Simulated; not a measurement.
A set of 12 reactions (group exchange), with CCSD(T)/CBS values in kJ/mol:

```
                                                                      reaction      ΔE
                    `F[SiH2]O[SiH3]` + `N=CCCl` → `F[SiH](Cl)O[SiH3]` + `CC=N`  -176.5
                               `[CH3][Cd][F]` + `CC` → `C[CH2][Cd][CH3]` + H–F    92.6
`O=[CH][Al]([OH])[SiH3]` + `CC(C)(F)F` → `[OH][Al]([F])[SiH3]` + `CC(C)(F)C=O`  -240.6
                              `C[SiH]1CN1` + `C=NC` → `C/C=N/C` + `C1N[SiH2]1`    22.7
         `ClC[CH2][InH2]` + `[SiH3][GaH2]` → `ClC[SiH2][GaH2]` + `[CH3][InH2]`   -21.5
   `[Cl][In]([Cl])[SeH]` + `O[SiH](O)O` → `O[Si](O)(O)[SeH]` + `[Cl][InH][Cl]`    44.6
`[CH3][Ge]([CH3])([OH])[F]` + `N/C=C\S` → `C/C(S)=C/N` + `[CH3][GeH]([OH])[F]`    37.4
                    `COC[SiH2]O` + `[NH2][GaH2]` → `[NH2][GaH][SiH2]O` + `COC`   -24.3
                 `C[SiH2]OB[SiH3]` + `C[SiH3]` → `C[SiH2]B[SiH3]` + `C[SiH2]O`   151.5
                   `CC=C=N` + `C[SiH](F)[SiH3]` → `C[SiH2][SiH](C)F` + `C=C=N`   -38.3
       `B[SiH2][SiH2]Cl` + `[SiH3][SiH3]` → `B[SiH2][SiH2][SiH3]` + `[SiH3]Cl`   -16.9
                         `[F][SbH][SiH3]` + `[SbH3]` → `[F][SbH][SbH2]` + SiH₄   -49.8
```

Program: an electronic-structure code. Geometries: PBE0-D4/def2-TZVP. ΔE: electronic, gas phase. CBS: MP2 limit from def2 TZ/QZ plus the TZ coupled-cluster correction, frozen cores. This one scheme is used for every species. Double bonds are as drawn, so ΔE can hold a change between cis and trans. DFT in def2-TZVPP. B3LYP here is the variant with VWN-RPA as its local correlation; programs differ in this. Elements past krypton have def2 core potentials. For Cd, Ga, Ge, In, Sb, Se outer-core shells are correlated without core-valence functions, which leaves a few kJ/mol of doubt a bond. Scalar relativity is left out up to krypton. One conformer a species, not always the lowest. Close contacts that the SMILES don't draw, and that count in the energies: In···Cl 2.94 Å in `ClC[CH2][InH2]`; Ga···Cl 2.76 Å in `ClC[SiH2][GaH2]`; Cl···B 2.28 Å in `B[SiH2][SiH2]Cl`.

Give the mean, mean absolute and largest difference (level minus CCSD(T)/CBS, kJ/mol) for: PBE-D4, ωB97X-V, ωB97M-V, B2PLYP, PBE, PBE0, B3LYP, MP2/def2-TZVPP, SCS-MP2/def2-TZVPP, CCSD/def2-TZVPP, MP2/def2-QZVPP, SCS-MP2/def2-QZVPP, HF/CBS(def2), MP2/CBS(def2). (An estimate is asked.)

The calculation gave: 
```
             level  mean  mean absolute  largest
            PBE-D4   1.0            7.2     19.9
           ωB97X-V   2.4            4.8     14.4
           ωB97M-V   1.9            5.2     10.1
            B2PLYP   1.7            3.1     10.6
               PBE   1.9            7.7     22.1
              PBE0   0.8            5.4     14.5
             B3LYP   2.9            5.4     19.8
    MP2/def2-TZVPP  -1.6            4.3    -16.1
SCS-MP2/def2-TZVPP   0.4            3.2      9.9
   CCSD/def2-TZVPP   0.6            2.4      7.9
    MP2/def2-QZVPP  -1.9            4.4    -12.5
SCS-MP2/def2-QZVPP   0.1            3.0      8.5
      HF/CBS(def2)   3.1           10.4     38.0
     MP2/CBS(def2)  -2.2            4.5    -13.3
```

The largest T1 diagnostic in the set is 0.016, for `O=[CH][Al]([OH])[SiH3]` (customary mark 0.02).

CCSD(T)/CBS is a level of theory with its own doubt, and the functionals carry their triple-zeta basis error, so these figures describe this set and don't rank the functionals.

Wall times of runs on species here (2 to 14 atoms): PBE-D4/def2-TZVPP single point (48 runs), 0.2 to 4.4 s each on 2 to 4 threads; wB97X-V/def2-TZVPP single point (48 runs), 0.4 to 14 s each on 2 to 4 threads; wB97M-V/def2-TZVPP single point (48 runs), 0.55 to 21 s each on 2 to 4 threads; MP2/def2-QZVPP single point (39 runs), 6 to 40 s each on 2 to 4 threads, plus one NVIDIA H100 GPU for one of the runs; PBE0-D4/def2-TZVP relaxation (48 runs), 0.76 s to 2.1 min each on 2 to 4 threads, plus one NVIDIA H100 GPU for one of the runs; PBE0-D4/def2-TZVP vibrational analysis (45 runs), 1.2 s to 3.5 min each on 2 to 4 threads, plus one NVIDIA H100 GPU for one of the runs. They ran on various AMD EPYC, Arm Neoverse and Intel Xeon processors (where recorded). Some hosts and some GPUs were shared, so the times are rough. The program was a development build.
